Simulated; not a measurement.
All-electron atom: the praseodymium ion Pr5+ in [Kr] 4d9.75 5s2 5p6 5d0.25 (fractional occupations, a model configuration). All-electron calculation, scalar-relativistic Kohn-Sham, PBE, spin-polarised, spherical densities, finite nucleus; open shells are filled with parallel spins first (spin-orbit coupling, left out, can overturn this in heavy ions); Fermi nuclear charge, rms radius 4.8919 fm. Program: a radial shooting solver on a logarithmic mesh with Libxc functionals.

Local quantities along the radius. ELF = 1/(1 + alpha^2) is the electron localisation function; alpha = (tau - tau_W)/tau_unif compares the Pauli kinetic energy density with that of the uniform gas (summed over spins); 4 pi r^2 rho is in e/bohr. tau is taken from the large components.

r (bohr)	ELF	alpha	4 pi r^2 rho
0.00113	0.999	0.02403	3.644
0.001305	0.999	0.02428	4.629
0.001495	0.999	0.02469	5.785
0.001727	0.999	0.02531	7.300
0.001995	0.999	0.02618	9.171
0.002285	0.999	0.02726	11.33
0.002639	0.999	0.02874	14.08
0.003048	0.999	0.03066	17.40
0.003492	0.999	0.03298	21.10
0.004033	0.999	0.03614	25.67
0.00462	0.998	0.03998	30.60
0.005336	0.998	0.04529	36.47
0.006162	0.997	0.05235	42.89
0.00706	0.996	0.06129	49.33
0.008153	0.995	0.07424	56.26
0.009416	0.992	0.09251	62.96
0.01079	0.986	0.1172	68.64
0.01246	0.976	0.1555	73.50
0.01427	0.958	0.2096	76.56
0.01648	0.919	0.2971	77.86
0.01904	0.843	0.4324	77.12
0.02181	0.721	0.6222	74.89
0.02519	0.554	0.8970	71.76
0.02886	0.414	1.190	69.25
0.03333	0.333	1.414	68.53
0.03849	0.334	1.412	71.06
0.0441	0.406	1.209	76.83
0.05093	0.536	0.9301	85.63
0.05882	0.662	0.7145	94.88
0.06738	0.732	0.6044	101.1
0.07782	0.743	0.5882	102.3
0.08916	0.684	0.6795	97.45
0.103	0.543	0.9173	88.15
0.1189	0.388	1.256	79.16
0.1362	0.333	1.417	75.46
0.1573	0.408	1.204	78.45
0.1817	0.577	0.8570	85.36
0.2082	0.708	0.6416	89.03
0.2404	0.758	0.5648	83.74
0.2755	0.704	0.6489	69.45
0.3181	0.480	1.042	50.44
0.3674	0.232	1.821	36.31
0.4209	0.224	1.859	32.04
0.4861	0.476	1.049	34.71
0.5569	0.710	0.6385	37.52
0.6432	0.763	0.5576	35.34
0.7428	0.670	0.7022	27.86
0.851	0.458	1.087	19.67
0.9828	0.276	1.618	13.50
1.135	0.313	1.482	10.64
1.3	0.549	0.9056	9.443
1.502	0.766	0.5529	7.966
1.721	0.817	0.4733	5.869
1.987	0.757	0.5667	3.471
2.295	0.557	0.8925	1.637
2.629	0.261	1.685	0.6491
3.036	0.057	4.050	0.1916
3.507	0.007	11.89	0.04339
4.018	0.001	38.09	0.008317
4.64	0.000	143.7	0.001117
5.316	0.000	543.4	0.0001306

On this mesh the ELF has minima near r = 0.033, 0.14, 0.42, 0.98 bohr, which separate the shells, and maxima near 0.078 (0.74), 0.24 (0.76), 0.64 (0.76), 1.7 (0.82).

Self-consistent cycle (total energy in hartree, residual of the potential): 1: -9219.791651, 1e+01; 2: -9227.628724, 8e+00; 3: -9230.624089, 4e-01; 4: -9230.622462, 2e-01; 5: -9230.625177, 5e-02; 6: -9230.626391, 4e-03; 7: -9230.626428, 3e-04; 8: -9230.626427, 6e-05; 9: -9230.626427, 8e-06; 10: -9230.626427, 7e-06; 11: -9230.626427, 1e-06; 12: -9230.626427, 2e-07; 13: -9230.626427, 4e-09.

The run behind this needed 0.23 s on one thread (processor not recorded).
